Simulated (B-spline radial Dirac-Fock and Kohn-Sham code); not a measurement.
These are calculated numbers from an atomic code on a B-spline grid; the model is relativistic Hartree-Fock (Dirac-Fock) wave functions, averaged over the configuration.

Q: This computed X-ray form factor belongs to an atom or ion in its tabulated ground configuration. Which?

| sin θ/λ (Å⁻¹) | f₀ |
| --- | --- |
| 0.05 | 88.077 |
| 0.25 | 70.799 |
| 0.45 | 57.128 |
| 0.5 | 54.315 |
| 0.6 | 49.206 |
| 0.9 | 37.390 |
| 2 | 17.146 |
| 2.5 | 14.016 |
| 3 | 11.982 |

A: Th, with 90 electrons in [Rn] 6d2 7s2. f₀ tends to the number of electrons as s goes to zero, which the first rows give only roughly, and the rate of fall reflects the nuclear charge, 90.
